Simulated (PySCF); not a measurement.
# Spinor energies of Am⁶⁰⁺ (americium, charge +60)

Start: [Ar] 3d10 4s2 4p5; 4p1/2 filled at m_j = +1/2; 4p3/2 filled at m_j = -3/2, -1/2, +1/2, +3/2. Calculated with PySCF 2.14 in an even-tempered Gaussian basis (16 s from 11 bohr⁻², ratio 2.8; 14 p from 14 bohr⁻², ratio 2.8; 8 d from 24 bohr⁻², ratio 2.8; 4 f from 60 bohr⁻², ratio 3): generalised Hartree-Fock with the X2C-1e Hamiltonian and a Gaussian nucleus; one run each with spin-orbit coupling (SO) screened by Boettger's factors, then bare. This is a chosen level, not necessarily the ground level.

```tsv
spinor shell	electrons	ε, screened SO (eV)	ε, bare SO (eV)	weight of nominal j (bare SO)	rms radius, bare SO (bohr)
1s1/2	2	-129297.9	-129292.9	1.000	0.0145
2s1/2	2	-27529.2	-27527.6	1.000	0.0588
2p1/2	2	-26684.4	-26782.7	1.000	0.0489
2p3/2	4	-22182.4	-22159.0	1.000	0.0591
3s1/2	2	-9593.8	-9593.3	1.000	0.149
3p1/2	2	-9221.5	-9244.8	1.000	0.140
3p3/2	4	-8124.6	-8118.7	1.000	0.159
3d3/2	4	-7566.5	-7583.0	1.000	0.137
3d5/2	6	-7346.3	-7336.4	1.000	0.142
4s1/2	2	-4549.9	-4549.8	1.000	0.311
4p1/2	1	-4398.0	-4405.6	1.000	0.300
4p3/2	4	-4029.2	-4027.3	1.000	0.323
```

```json
{"quantity": "E (hartree)", "screened SO": "-27484.18261", "bare SO": "-27489.54725"}
{"quantity": "M_J", "screened SO": "1/2", "bare SO": "1/2"}
{"quantity": "⟨J²⟩", "screened SO": "0.751", "bare SO": "0.751"}
{"quantity": "⟨L²⟩", "screened SO": "2.199", "bare SO": "2.211"}
{"quantity": "⟨S²⟩", "screened SO": "0.948", "bare SO": "0.960"}
```

Each row is a mean over spinors that exchange with the open shell spreads.

Breit and QED terms are absent; they matter most for the inner s and p1/2 levels.

Densities and radii are taken from the X2C orbitals without a picture-change correction, which distorts them close to the nucleus.
